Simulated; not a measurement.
Species: Ho XXXVIII. Configuration: [Ar] 3d10 4s2 (the NIST ground configuration).

All-electron calculation, scalar-relativistic Kohn-Sham, PW91, spin-polarised, spherical densities, finite nucleus; Fermi nuclear charge, rms radius 5.2022 fm. Program: a radial shooting solver on a logarithmic mesh with Libxc functionals.

Energy parts (hartree):
total: -11796.4071
kinetic: 12816.6539
electron-nucleus: -26949.7846
Hartree: 2549.4758
exchange-correlation: -212.7522

Orbitals (lengths in bohr, moments of r in powers of bohr; r(max) is where P^2 peaks):
orbital  occ.  eigenvalue (hartree)      <r^2>   r(max)  <1/r>
1s          2             -2098.500  0.0005881  0.01312  76.04
2s          2             -399.1781   0.009134  0.07455  17.72
2p          6             -360.4971   0.007402  0.06052  16.41
3s          2             -131.3127    0.05831   0.2094  6.639
3p          6             -119.4479    0.05805   0.2054  6.228
3d         10             -104.8210    0.04765   0.1668  5.913
4s          2             -62.73580     0.2315   0.4474  3.232

The highest occupied level is 4s at -1707.1 eV. For comparison, the ionisation energy in NIST's Atomic Spectra Database is 1719 eV (theoretical). In exact Kohn-Sham theory the highest level is minus the ionisation energy, but local and semilocal functionals leave it too shallow, through self-interaction and a potential that decays too fast; potentials with the right tail come closer. The electron density at the nucleus is 8.497e+05 e/bohr^3 (large components only).

Cost: the calculation behind this took 0.21 s on one thread (processor not recorded).
